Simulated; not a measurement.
Values are calculated unless marked as measured or tabulated.
Species: Pr3+. Configuration: [Kr] 4d10 4f3 5s2 5p5 (not the ground configuration).

Level of theory: scalar-relativistic Kohn-Sham, PBE, spin-polarised, spherical densities, point nucleus; open shells are filled with parallel spins first (spin-orbit coupling, left out, can overturn this in heavy ions) (a radial shooting solver on a logarithmic mesh with Libxc functionals).

Energy parts (eV):
part                      energy
total                 -251306.62
kinetic                266925.32
electron-nucleus      -608302.12
Hartree                 95924.53
exchange-correlation    -5854.34

Orbitals (lengths in bohr, moments of r in powers of bohr; r(max) is where P^2 peaks):
1s up: occ. 1; eigenvalue (eV) -41843.61; <r^2> 0.0007895; r(max) 0.01541; <r> 0.02409
1s down: occ. 1; eigenvalue (eV) -41843.55; <r^2> 0.0007895; r(max) 0.01541; <r> 0.02409
2s up: occ. 1; eigenvalue (eV) -6753.052; <r^2> 0.01253; r(max) 0.08725; <r> 0.1031
2s down: occ. 1; eigenvalue (eV) -6753.017; <r^2> 0.01253; r(max) 0.08725; <r> 0.1031
2p up: occ. 3; eigenvalue (eV) -6044.899; <r^2> 0.01001; r(max) 0.07027; <r> 0.09054
2p down: occ. 3; eigenvalue (eV) -6044.845; <r^2> 0.01001; r(max) 0.07027; <r> 0.09054
3s up: occ. 1; eigenvalue (eV) -1477.054; <r^2> 0.08475; r(max) 0.2491; <r> 0.2724
3s down: occ. 1; eigenvalue (eV) -1476.245; <r^2> 0.08469; r(max) 0.2490; <r> 0.2723
3p up: occ. 3; eigenvalue (eV) -1252.791; <r^2> 0.08479; r(max) 0.2439; <r> 0.2705
3p down: occ. 3; eigenvalue (eV) -1251.978; <r^2> 0.08471; r(max) 0.2438; <r> 0.2704
3d up: occ. 5; eigenvalue (eV) -938.0190; <r^2> 0.07219; r(max) 0.2005; <r> 0.2475
3d down: occ. 5; eigenvalue (eV) -937.3784; <r^2> 0.07209; r(max) 0.2005; <r> 0.2474
4s up: occ. 1; eigenvalue (eV) -314.8888; <r^2> 0.4376; r(max) 0.5791; <r> 0.6228
4s down: occ. 1; eigenvalue (eV) -312.6129; <r^2> 0.4372; r(max) 0.5789; <r> 0.6225
4p up: occ. 3; eigenvalue (eV) -241.6797; <r^2> 0.4951; r(max) 0.6047; <r> 0.6599
4p down: occ. 3; eigenvalue (eV) -239.3745; <r^2> 0.4944; r(max) 0.6044; <r> 0.6594
4d up: occ. 5; eigenvalue (eV) -137.0216; <r^2> 0.6148; r(max) 0.6361; <r> 0.7279
4d down: occ. 5; eigenvalue (eV) -134.6472; <r^2> 0.6134; r(max) 0.6356; <r> 0.7271
4f up: occ. 3; eigenvalue (eV) -27.3882; <r^2> 1.485; r(max) 0.6913; <r> 1.070
4f down: occ. 0; eigenvalue (eV) -24.9884; <r^2> 1.556; r(max) 0.6902; <r> 1.088
5s up: occ. 1; eigenvalue (eV) -65.0312; <r^2> 2.454; r(max) 1.345; <r> 1.480
5s down: occ. 1; eigenvalue (eV) -62.6646; <r^2> 2.493; r(max) 1.349; <r> 1.491
5p up: occ. 3; eigenvalue (eV) -46.7413; <r^2> 3.229; r(max) 1.511; <r> 1.694
5p down: occ. 2; eigenvalue (eV) -44.6660; <r^2> 3.317; r(max) 1.522; <r> 1.715

The highest occupied level is 4f up at -27.388 eV. The density falls to 0.001 e/bohr^3 at r = 3.44 bohr. Summed over all electrons, <r^2> = 37.19 bohr^2, which gives a Langevin (diamagnetic) susceptibility term of -29.5 x 10^-6 cm^3/mol. Spin moment in Bohr magnetons: 4.

Timing: the calculation behind this took 0.28 s of wall time on one thread (processor not recorded).
